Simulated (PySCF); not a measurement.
Isomers of C4H11NOSi3.

All values: PBE0/pcSseg-1 (PySCF) at GFN2-xTB geometries, gas phase, one conformer each.

Problem. Rank by HOMO energy, lowest first.
A. `[SiH3:1][NH:2][Si@@H:3]1[CH:4]=[CH:5][C:6]([O:7][SiH3:8])=[CH:9]1` with Si1–N2–Si3–C4 -87°, C5–C6–O7–Si8 180°
B. `[CH2:1]=[CH:2][SiH2:3][O:4][Si@@H:5]1[CH:6]=[CH:7][SiH2:8][NH:9]1` with C1–C2–Si3–O4 11°, C2–Si3–O4–Si5 -17°, Si3–O4–Si5–C6 60°
C. `[CH2:1]=[C:2]1[CH:3]=[CH:4][O:5][Si@@H:6]1[N:7]([SiH3:8])[SiH3:9]` with O5–Si6–N7–Si8 -16°
D. `[CH3:1][O:2][CH2:3][Si:4]1([C:5]#[N:6])[SiH2:7][CH2:8][SiH2:9]1` with C1–O2–C3–Si4 179°, O2–C3–Si4–C5 180°
E. `[SiH3]c1ccoc1N([SiH3])[SiH3]`

Solution. D (-7.79 eV), B (-7.43 eV), A (-6.46 eV), C (-6.30 eV), E (-5.85 eV).

Problem. Rank by the highest IAO charge on any atom, highest value first.
A. `[SiH3:1][NH:2][Si@@H:3]1[CH:4]=[CH:5][C:6]([O:7][SiH3:8])=[CH:9]1` with Si1–N2–Si3–C4 -87°, C5–C6–O7–Si8 180°
B. `[CH2:1]=[CH:2][SiH2:3][O:4][Si@@H:5]1[CH:6]=[CH:7][SiH2:8][NH:9]1` with C1–C2–Si3–O4 11°, C2–Si3–O4–Si5 -17°, Si3–O4–Si5–C6 60°
C. `[CH3:1][O:2][CH2:3][Si:4]1([C:5]#[N:6])[SiH2:7][CH2:8][SiH2:9]1` with C1–O2–C3–Si4 179°, O2–C3–Si4–C5 180°
D. `[SiH3]c1ccoc1N([SiH3])[SiH3]`

Solution. B (+1.211 e), A (+1.027 e), D (+0.750 e), C (+0.480 e).

Problem. Rank by HOMO–LUMO gap, lowest first.
A. `[CH3:1][O:2][CH2:3][Si:4]1([C:5]#[N:6])[SiH2:7][CH2:8][SiH2:9]1` with C1–O2–C3–Si4 179°, O2–C3–Si4–C5 180°
B. `[SiH3]c1ccoc1N([SiH3])[SiH3]`
C. `[SiH3:1][NH:2][Si@@H:3]1[CH:4]=[CH:5][C:6]([O:7][SiH3:8])=[CH:9]1` with Si1–N2–Si3–C4 -87°, C5–C6–O7–Si8 180°
D. `[CH2:1]=[CH:2][SiH2:3][O:4][Si@@H:5]1[CH:6]=[CH:7][SiH2:8][NH:9]1` with C1–C2–Si3–O4 11°, C2–Si3–O4–Si5 -17°, Si3–O4–Si5–C6 60°
E. `[CH2:1]=[C:2]1[CH:3]=[CH:4][O:5][Si@@H:6]1[N:7]([SiH3:8])[SiH3:9]` with O5–Si6–N7–Si8 -16°

Solution. C (5.03 eV), E (5.36 eV), B (5.86 eV), A (6.45 eV), D (6.64 eV).

All values together:

| SMILES | μ (D) | HOMO (eV) | LUMO (eV) | lowest IAO charge (e) | highest IAO charge (e) | lowest Hirshfeld charge (e) | highest Hirshfeld charge (e) |
| --- | --- | --- | --- | --- | --- | --- | --- |
| COC[Si]1(C#N)[SiH2]C[SiH2]1 | 4.26 | -7.79 | -1.34 | -0.809 (C) | +0.480 (Si) | -0.247 (C) | +0.259 (Si) |
| [SiH3]c1ccoc1N([SiH3])[SiH3] | 0.60 | -5.85 | 0.00 | -0.729 (N) | +0.750 (Si) | -0.243 (N) | +0.363 (Si) |
| [SiH3]N[Si@@H]1C=CC(O[SiH3])=C1 | 0.98 | -6.46 | -1.44 | -0.928 (N) | +1.027 (Si) | -0.327 (N) | +0.393 (Si) |
| C=C[SiH2]O[Si@@H]1C=C[SiH2]N1 | 1.07 | -7.43 | -0.79 | -0.954 (N) | +1.211 (Si) | -0.334 (N) | +0.439 (Si) |
| C=C1C=CO[Si@@H]1N([SiH3])[SiH3] | 0.76 | -6.30 | -0.94 | -1.038 (N) | +1.206 (Si) | -0.345 (N) | +0.439 (Si) |

Conformers: `[CH3:1][O:2][CH2:3][Si:4]1([C:5]#[N:6])[SiH2:7][CH2:8][SiH2:9]1` with C1–O2–C3–Si4 179°, O2–C3–Si4–C5 180°; `[SiH3:1][NH:2][Si@@H:3]1[CH:4]=[CH:5][C:6]([O:7][SiH3:8])=[CH:9]1` with Si1–N2–Si3–C4 -87°, C5–C6–O7–Si8 180°; `[CH2:1]=[CH:2][SiH2:3][O:4][Si@@H:5]1[CH:6]=[CH:7][SiH2:8][NH:9]1` with C1–C2–Si3–O4 11°, C2–Si3–O4–Si5 -17°, Si3–O4–Si5–C6 60°; `[CH2:1]=[C:2]1[CH:3]=[CH:4][O:5][Si@@H:6]1[N:7]([SiH3:8])[SiH3:9]` with O5–Si6–N7–Si8 -16°.

Timing: 5 timed runs behind this (PBE0/pcSseg-1 NMR shielding; inputs of 20 atoms) took 67 s to 2 min of wall time each (median 99 s), on one thread of Arm Neoverse N1 or Arm Neoverse V2. The hosts were shared with other jobs.
